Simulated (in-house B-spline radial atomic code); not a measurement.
**Binding energies in Ba VI (Ba5+)**

NIST's tabulated ground configuration is [Kr] 4d10 5s2 5p3; each binding energy is the energy of the ion with one electron taken from that subshell, relaxed, less that of the parent. Level of theory: Dirac-Hartree-Fock, average of configuration, Fermi nucleus of rms radius 4.8378 fm; calculated with a radial B-spline atomic code at the basis-set limit. Energies include first-order Breit, QED and recoil terms.

```csv
subshell,X-ray name,binding energy (eV),-ε (eV),relaxation (eV)
1s,K,37506.2,37711.9,66.6
2s,L1,6062.3,6111.9,34.5
3s,M1,1362.1,1378.7,13.9
3d3/2,M4,862.9,879.3,15.7
3d5/2,M5,847.6,863.4,15.4
4s,N1,328.5,333.0,4.0
4d3/2,N4,156.9,160.1,3.2
4d5/2,N5,154.3,157.4,3.1
5s,O1,89.43,89.95,0.43
5p,"O2,3",71.65,72.02,0.34
```

Relaxation = -ε minus the binding energy without Breit, QED and recoil terms.

Problem. What does it cost to remove both a 3d5/2 and a 5p electron?

Solution. 935.79 eV, which is 16.53 eV more than the two single binding energies together.

Problem. What does it cost to remove both a 4s and a 5p electron?

Solution. 416.11 eV, which is 15.93 eV more than the two single binding energies together.

Problem. What does it cost to remove both a 2s and a 4d5/2 electron?

Solution. 6246.6 eV, which is 30.08 eV more than the two single binding energies together.

Timing: 30 timed runs behind this needed 0.9 to 1.5 s of wall time each (median 1 s), on one thread (processor not recorded).
